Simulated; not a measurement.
The numbers below are computed, except where a source is named.
Th II, configuration [Rn] 6d1 7s2.

Code: a radial shooting solver on a logarithmic mesh with Libxc functionals. Model: Dirac Kohn-Sham, LDA (Slater exchange, Perdew-Wang correlation), spin-unpolarised, spherical densities, finite nucleus; open shells fill j = l - 1/2 first; Fermi nuclear charge, rms radius 5.7848 fm.

Energy parts (eV):
total: -721332.39
kinetic: 871993.11
electron-nucleus: -1850689.71
Hartree: 269488.08
exchange-correlation: -12123.87

Orbitals (lengths in bohr, moments of r in powers of bohr; r(max) is where P^2 peaks; r(90%) holds 90 % of the orbital's charge):
| orbital | occ. | eigenvalue (eV) | r(90%) | r(max) | <r^2> | small-component weight |
|---|---|---|---|---|---|---|
| 1s1/2 | 2 | -109590.3 | 0.0261 | 0.008460 | 0.0002791 | 1.21e-01 |
| 2s1/2 | 2 | -20309.44 | 0.0924 | 0.05024 | 0.004125 | 2.83e-02 |
| 2p1/2 | 2 | -19594.01 | 0.0802 | 0.03602 | 0.002851 | 2.85e-02 |
| 2p3/2 | 4 | -16165.02 | 0.0933 | 0.04470 | 0.004019 | 2.43e-02 |
| 3s1/2 | 2 | -5094.473 | 0.225 | 0.1417 | 0.02668 | 9.70e-03 |
| 3p1/2 | 2 | -4764.396 | 0.216 | 0.1312 | 0.02399 | 9.67e-03 |
| 3p3/2 | 4 | -3979.218 | 0.241 | 0.1485 | 0.03015 | 8.43e-03 |
| 3d3/2 | 4 | -3443.075 | 0.216 | 0.1144 | 0.02268 | 8.33e-03 |
| 3d5/2 | 6 | -3281.778 | 0.223 | 0.1190 | 0.02433 | 8.01e-03 |
| 4s1/2 | 2 | -1285.103 | 0.476 | 0.3157 | 0.1245 | 3.49e-03 |
| 4p1/2 | 2 | -1136.657 | 0.479 | 0.3117 | 0.1244 | 3.39e-03 |
| 4p3/2 | 4 | -934.0303 | 0.530 | 0.3457 | 0.1527 | 2.91e-03 |
| 4d3/2 | 4 | -693.8250 | 0.541 | 0.3338 | 0.1532 | 2.71e-03 |
| 4d5/2 | 6 | -656.3257 | 0.556 | 0.3437 | 0.1623 | 2.59e-03 |
| 4f5/2 | 6 | -340.9208 | 0.572 | 0.2938 | 0.1589 | 2.25e-03 |
| 4f7/2 | 8 | -331.3590 | 0.580 | 0.2982 | 0.1636 | 2.20e-03 |
| 5s1/2 | 2 | -289.0362 | 0.987 | 0.6607 | 0.5449 | 1.10e-03 |
| 5p1/2 | 2 | -232.2330 | 1.04 | 0.6813 | 0.5957 | 1.00e-03 |
| 5p3/2 | 4 | -185.4931 | 1.15 | 0.7537 | 0.7328 | 8.44e-04 |
| 5d3/2 | 4 | -101.9868 | 1.33 | 0.8218 | 0.9485 | 6.58e-04 |
| 5d5/2 | 6 | -95.1162 | 1.37 | 0.8461 | 1.009 | 6.23e-04 |
| 6s1/2 | 2 | -53.1438 | 2.17 | 1.412 | 2.622 | 2.71e-04 |
| 6p1/2 | 2 | -36.6260 | 2.45 | 1.541 | 3.276 | 2.18e-04 |
| 6p3/2 | 4 | -28.5823 | 2.77 | 1.727 | 4.177 | 1.73e-04 |
| 6d3/2 | 1 | -9.9813 | 4.20 | 2.313 | 8.982 | 8.09e-05 |
| 6d5/2 | 0 | -9.3486 | 4.37 | 2.405 | 9.735 | 7.44e-05 |
| 7s1/2 | 2 | -10.2281 | 5.29 | 3.345 | 15.34 | 4.81e-05 |

The highest occupied level is 6d3/2 at -9.981 eV. The electron density at the nucleus is 5.194e+06 e/bohr^3.

Timing: the run behind this needed 0.22 s (wall time) on one thread (processor not recorded).
